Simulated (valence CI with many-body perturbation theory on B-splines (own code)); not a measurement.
Values are calculated unless marked as measured or tabulated.
# Ladder of approximations for No38+

Method: configuration interaction combined with many-body perturbation theory (CI+MBPT): four valence electrons over a frozen Dirac-Fock core [Kr] 4d10 4f14, radial functions for each j: 11 s, 11 p, 9 d, 7 f, 5 g, 2 h, 1 i, with the one-electron correlation potential Σ1 (screened to all orders), the two-electron term Σ2, the three-electron term Σ3, Breit, model QED; selected single and double excitations, second order for the rest (own B-spline code, finite nucleus).

The last digits are not significant, and no measured levels were compared; by estimate large intervals hold to a few tenths of a per cent, small ones and those within an open d or f shell to about a per cent. The list stops below the first excitations out of the core.

Each rung adds one term. CI alone is the Dirac-Coulomb CI over the frozen core; QED comes last and gives the full result, which names the levels. Energies are above (5s^2 5p1/2^2) J=0 on the same rung, in cm⁻¹.

Levels are named by their leading jj configuration (3d3/2^4 stands for four electrons in 3d with j = 3/2), which in mixed levels can hold well under half, so a name can repeat and another be missing.

```csv
Level,CI alone,+ Σ1,+ Σ2,+ Σ3,+ Breit,Full
(5s^2 5p1/2 5p3/2) J=1,1118350,1125260,1130020,1130290,1117970,1118260
(5s^2 5p1/2 5p3/2) J=2,1144120,1151050,1155070,1155250,1142830,1143110
(5s 5p1/2^2 5p3/2) J=2,1832670,1839390,1846120,1846460,1841590,1832410
(5s 5p1/2^2 5p3/2) J=1,1923500,1930320,1929130,1929300,1924340,1915310
```

(1) How does the ionisation energy move along the ladder, and which term matters most?

Answers

(1) CI alone 1519.9, + Σ1 1523.2, + Σ2 1524.3, + Σ3 1524.2, + Breit 1521.5, + QED 1521.4 eV. The largest step is Σ1, 3.3 eV. NIST lists 1500 ± 70 eV (theoretical).

Timing: the calculation behind this took 82 s of wall time on one thread of Arm Neoverse V2. The host was shared with other jobs.
